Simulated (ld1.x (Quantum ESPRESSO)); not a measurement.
**Pseudopotential generation for indium (In): ultrasoft, PBE, fully relativistic.**

| Item | Value |
| --- | --- |
| Element | In (Z = 49) |
| Generator | ld1.x (Quantum ESPRESSO) 7.5 |
| Type | ultrasoft |
| Functional | PBE |
| Relativity | fully relativistic |
| Frozen core | [Kr] 4d10 |
| Valence charge | 3 |
| Reference configuration | 5s1.75 5p1.25 |
| Partial waves | 5s (bound): rcut 1.45, rcutus 1.90 bohr; 5s channel at 1.65 Ry: rcut 1.45, rcutus 1.90 bohr; 5p (bound): rcut 1.80, rcutus 2.40 bohr; 5p channel at 5.15 Ry: rcut 1.80, rcutus 2.40 bohr; 5d channel at 0.1 Ry: rcut 1.70, rcutus 2.35 bohr; 5d channel at 1.95 Ry: rcut 1.70, rcutus 2.35 bohr |
| Local potential | all-electron potential smoothed inside 2.35 bohr (lloc = -1) |
| Core correction | Bessel-smoothed model core inside 1.82 bohr |
| Augmentation charge | built from norm-conserving waves at rcut, not smoothed further |

Open shells are filled in proportion to 2j + 1 (rel_dist='average').

All-electron outer shells of the reference configuration (PBE, scalar-relativistic, ld1.x):

```csv
shell,level (eV),outermost node (bohr),outermost maximum (bohr)
4p,-78.57,0.42,0.82
4d,-19.05,0.40,0.94
5s,-8.47,1.02,2.16
5p,-2.70,1.14,2.85
```

Results:

- Cutoffs needed: 18 Ry and 18 Ry (the cutoffs (Ry, on a coarse ladder) from which the occupation-weighted sum of valence levels, in a spherical-Bessel basis at the reference potential, stays within 10 and 1 mRy of its value at 400 Ry)
- Ghost test: ghost state, extra bound levels that the all-electron valence spectrum of the same l lacks: s at -10.0 eV; a true bound ghost makes a file unfit for plane-wave use (spherical-Bessel basis up to 400 Ry, 20 bohr box)
- Configuration tests: test run stopped at test 1 of 7 (negative rho)
- Lowest eigenvalue of the overlap operator: 0.10 (d3/2 channel)

Generation and tests took about 1.4 s on one core of a shared server CPU.
